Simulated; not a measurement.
Reactions of `C[B]([SiH3])[SnH3]`.

Calculated with an electronic-structure code (gas phase, PBE0-D4/def2-TZVP geometries, no zero-point term in ΔE). CCSD(T)/CBS is the MP2 limit (def2-TZVPP, def2-QZVPP) plus CCSD(T) − MP2 in def2-TZVPP, frozen cores. This one scheme is used for every species. Functionals use def2-TZVPP. def2 core potentials past Kr. For Ge, Sn outer-core shells are correlated without core-valence functions, which leaves a few kJ/mol of doubt a bond. Scalar relativity is left out up to krypton. One conformer a species, not always the lowest. Close contacts that the SMILES don't draw, and that count in the energies: Cl···B 2.32 Å in `CB([SiH3])CCl`.

```tsv
reaction	r2SCAN-D4 (kJ/mol)	CCSD(T)/CBS(def2) (kJ/mol)
`C[B]([SiH3])[SnH3]` + `C=C[SiH2]S` → `C=C[SiH2][SnH3]` + `CB([SiH3])S`	-75	-68
`C[B]([SiH3])[SnH3]` + `CO[SiH2]Cl` → `Cl[SiH2][O][SnH3]` + `CB(C)[SiH3]`	-146	-146
`C[B]([SiH3])[SnH3]` + `CO[SiH](F)OC` → `CO[SiH](F)O[SiH3]` + `C[B](C)[SnH3]`	-220	-225
`C[B]([SiH3])[SnH3]` + `F[C]1=[CH][AlH]1` → `CB(F)[SiH3]` + `[SnH3][C]1=[CH][AlH]1`	-192	-203
`C[B]([SiH3])[SnH3]` + `CC([SiH3])CCl` → `C[CH]([SiH3])[SnH3]` + `CB([SiH3])CCl`	-28	-30
`C[B]([SiH3])[SnH3]` + H₂O → `[OH][SnH3]` + `CB[SiH3]`	-15	-8
`C[B]([SiH3])[SnH3]` + `F[SiH](F)F` → `F[Si](F)(F)[SnH3]` + `CB[SiH3]`	-14	-6
`C[B]([SiH3])[SnH3]` + `C=CCF` → `CB([SiH3])CF` + `C=[CH][SnH3]`	-9	-9
`C[B]([SiH3])[SnH3]` + `C[CH2][GeH]([F])[Cl]` → `C[CH2][GeH]([SiH3])[Cl]` + `C[B](F)[SnH3]`	-106	-105
`C[B]([SiH3])[SnH3]` + `CB(F)BCl` → `C[B](F)[SnH3]` + `CB([SiH3])BCl`	-18	-9
```

Largest T1 diagnostic: 0.015, for `F[C]1=[CH][AlH]1`.

Wall times of runs on species here (3 to 14 atoms): PBE0-D4/def2-TZVPP single point (29 runs), 0.2 to 14 s each on 2 to 4 threads, plus one NVIDIA H100 GPU for 3 of the runs; PBE0-D4/def2-TZVP vibrational analysis (15 runs), 0.8 s to 3.6 min each on 2 to 4 threads. They ran on various AMD EPYC, Arm Neoverse and Intel Xeon processors (where recorded). Some hosts and some GPUs were shared with other jobs. The program was a development build.
